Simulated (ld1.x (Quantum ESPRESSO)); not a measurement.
## Pseudopotential generation for Be (Z = 4): ultrasoft, PBEsol, non-relativistic.

```
Element                 : beryllium (Be)
Generator               : ld1.x (Quantum ESPRESSO) 7.5
Type                    : ultrasoft
Functional              : PBEsol
Relativity              : non-relativistic
Frozen core             : none
Valence charge          : 4
Reference configuration : 1s2 2s2 2p0
Partial waves           : 1s (bound): rcut 0.80, rcutus 0.95 bohr; 2s (bound): rcut 0.80, rcutus 0.95 bohr; 2p (bound, empty): rcut 3.15, rcutus 4.15 bohr; 2p channel at 2.7 Ry: rcut 3.15, rcutus 4.15 bohr
Local potential         : all-electron potential smoothed inside 0.90 bohr (lloc = -1)
Core correction         : none
Augmentation charge     : PSQ, radius 0.85 bohr
```

All-electron outer shells of the reference configuration (PBEsol, non-relativistic, ld1.x):

```json
{"shell": "1s", "level (eV)": "-105.44", "outermost node (bohr)": "–", "outermost maximum (bohr)": "0.27"}
{"shell": "2s", "level (eV)": "-5.54", "outermost node (bohr)": "0.60", "outermost maximum (bohr)": "2.07"}
{"shell": "2p", "level (eV)": "-1.97", "outermost node (bohr)": "–", "outermost maximum (bohr)": "2.31"}
```

(1) Estimate the cutoffs (Ry, on a coarse ladder) from which the occupation-weighted sum of valence levels, in a spherical-Bessel basis at the reference potential, stays within 10 and 1 mRy of its value at 400 Ry.

(2) Does the potential have ghost states?

(3) Is the overlap operator S = 1 + Σ q|β⟩⟨β| positive definite (Bessel basis up to 400 Ry)?

(4) Which valence shell sets the plane-wave cutoff?

Answers

(1) 100 Ry and 140 Ry.

(2) No extra level below or beside the all-electron valence levels (s, p, d, f tested).

(3) Yes: its lowest eigenvalue is 0.15 (s channel).

(4) 2s: its level needs 120 Ry to come within 1 mRy, against 70 Ry for 1s.

Test run stopped at test 1 of 7 (negative rho).

Run time: the calculation behind this took 0.37 s on one thread (processor not recorded).
